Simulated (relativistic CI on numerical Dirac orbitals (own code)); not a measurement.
What each ingredient does to the levels of Mc¹⁰¹⁺

Base calculation: Dirac-Coulomb-Breit CI, separate exchange-only KLI orbitals for each configuration, model QED, unscaled Slater integrals.

CI space (outside the closed core [Ne]): 3s²3p², 3s²3p3d, 3s3p³, 3s²3d², 3p⁴, 3s3p²3d, 3p²3d², 3s3p3d², 3p³3d, 3s²3d4s, 3s²3p4s, 3s²3d4p, 3s²3p4p, 3s3p3d4s, 3s²3p4d, 3s²3p4f. Levels of other configurations are missing.

Variants: (1) valence Slater integrals scaled by 0.9; (2) configuration mixing switched off; (3) only the first 3 configurations. Shifts of the energy above 3s²3p² ³P0, in eV, for the lowest level and the first level of each name with at least 55 % of one term (blank where a level changes its place among those of its configuration and J or its character, or is not in the variant):

| Level | Base | Δ(1) | Δ(2) | Δ(3) |
| --- | --- | --- | --- | --- |
| 3s²3p² ³P0 | 0.00 | 0.00 | 0.00 | 0.00 |
| 3s²3p² ³P1 | 3487.69 | +2.04 | -0.20 | -0.20 |
| 3s²3p² ¹D2 | 3500.36 | +0.61 | +0.53 | +0.53 |
| 3s²3p3d ³F°2 | 3869.29 | +4.36 | -2.04 | -1.06 |
| 3s²3p² ³P2 | 7009.24 | +2.49 | +5.34 | +5.34 |
| 3s²3p² ¹S0 | 7045.36 | -0.67 | +7.37 | +7.37 |
| 3s3p³ ³D°3 | 7322.60 | +4.42 | +5.78 | -0.61 |
| 3s3p³ ³P°0 | 7336.07 | +4.88 | +24.99 | +2.15 |
| 3s²3p3d ³P°0 | 7453.92 | -3.22 | -21.38 | +1.46 |
| 3s3p²3d ⁵D0 | 7659.17 | +9.77 | +0.16 |  |
| 3s²3p3d ³F°4 | 8002.53 | +4.17 | +2.60 | +2.60 |
| 3s²3p3d ³D°3 | 8053.66 | -1.05 | +0.80 | +3.73 |
| 3s²3p3d ¹P°1 | 8075.22 | -2.78 | +1.29 | +3.33 |
| 3s3p²3d ³G5 | 8311.68 | +4.60 | -3.00 |  |

At this charge energies of transitions that change n are usually good to better than 1 %, and those within a shell (Δn = 0) to a few per cent.

Ionisation energy from the two ground configurations alone: base 20862 eV.

LS names give the leading component of a level, which can be under half, so a name can repeat, a term be missing and a line seem to break the LS rules.

Cost: 4 timed runs behind this needed 0.08 to 0.71 s of wall time each, on one thread (processor not recorded).
